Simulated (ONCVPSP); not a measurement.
## PBEsol ONCV dataset for I (Z = 53), fully relativistic all-electron reference.

* Element: iodine
* Generator: ONCVPSP 4.0.1
* Type: optimised norm-conserving Vanderbilt (ONCV)
* Functional: PBEsol
* Relativity: fully relativistic
* Frozen core: [Kr]
* Valence charge: 17
* Reference configuration: 4d10 5s2 5p5
* Partial waves: 5s: rc 1.35 bohr, ncon 4, nbas 8, qcut 6 1/bohr, 2 projectors, debl 1.6 Ha; 5p: rc 2.15 bohr, ncon 4, nbas 8, qcut 3.1 1/bohr, 2 projectors, debl 3.9 Ha; 4d: rc 0.95 bohr, ncon 4, nbas 7, qcut 10.2 1/bohr, local
* Local potential: the d channel
* Core correction: none

Open shells are filled in proportion to 2j + 1.

All-electron outer shells of the reference configuration (PBEsol, scalar-relativistic, ld1.x):

| shell | level (eV) | outermost node (bohr) | outermost maximum (bohr) |
| --- | --- | --- | --- |
| 4s | -180.33 | 0.37 | 0.68 |
| 4p | -127.38 | 0.37 | 0.72 |
| 4d | -50.21 | 0.35 | 0.78 |
| 5s | -17.45 | 0.88 | 1.70 |
| 5p | -7.10 | 0.96 | 2.02 |

(1) Does this generation succeed?

Results:

(1) No. ONCVPSP 4.0.1 stopped with "optimize: ERROR ps0norm > uunorm, code will stop": the continuity conditions at rc already need more norm inside rc than the all-electron wave has, so norm conservation cannot be met. It happened in the s channel.

Cost: the ONCVPSP run behind this lasted 0.25 s of wall time on one thread (processor not recorded).
